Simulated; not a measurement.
Results of a calculation; reference values are marked as such.
All-electron atom: Pu XLIX in [Kr] 4d10 (the NIST ground configuration).

Level of theory: Dirac Kohn-Sham, BLYP, spin-unpolarised, spherical densities, finite nucleus; Fermi nuclear charge, rms radius 5.8948 fm (a radial shooting solver on a logarithmic mesh with Libxc functionals).

Energy parts (hartree):
part                       energy
total                 -28136.8375
kinetic                35156.0782
electron-nucleus      -69068.0382
Hartree                 6180.6513
exchange-correlation    -405.5288

Orbitals (lengths in bohr, moments of r in powers of bohr; r(max) is where P^2 peaks; r(90%) holds 90 % of the orbital's charge):
orbital  occ.  eigenvalue (hartree)    r(max)  r(90%)
1s1/2       2             -4562.370  0.007817  0.0246
2s1/2       2             -926.8421   0.04700  0.0867
2p1/2       2             -898.2993   0.03331  0.0749
2p3/2       4             -741.7028   0.04251  0.0888
3s1/2       2             -296.7319    0.1324   0.209
3p1/2       2             -283.7275    0.1224   0.201
3p3/2       4             -246.8541    0.1403   0.226
3d3/2       4             -226.3253    0.1077   0.202
3d5/2       6             -218.9189    0.1124   0.208
4s1/2       2             -129.4807    0.2851   0.414
4p1/2       2             -123.6129    0.2797   0.412
4p3/2       4             -112.0878    0.3095   0.451
4d3/2       4             -102.9348    0.2932   0.444
4d5/2       6             -100.6473    0.3011   0.454

The highest occupied level is 4d5/2 at -2738.8 eV. For comparison, the ionisation energy in NIST's Atomic Spectra Database is 2774 eV (theoretical). In exact Kohn-Sham theory the highest level is minus the ionisation energy; the functional's error, spin-orbit coupling or QED terms that a run lacks, the filling of open shells and the uncertainty of a tabulated value can all part the two.

Run time: the run behind this took 0.13 s on one thread of Arm Neoverse N1. The host was shared with other jobs, which can slow a run.
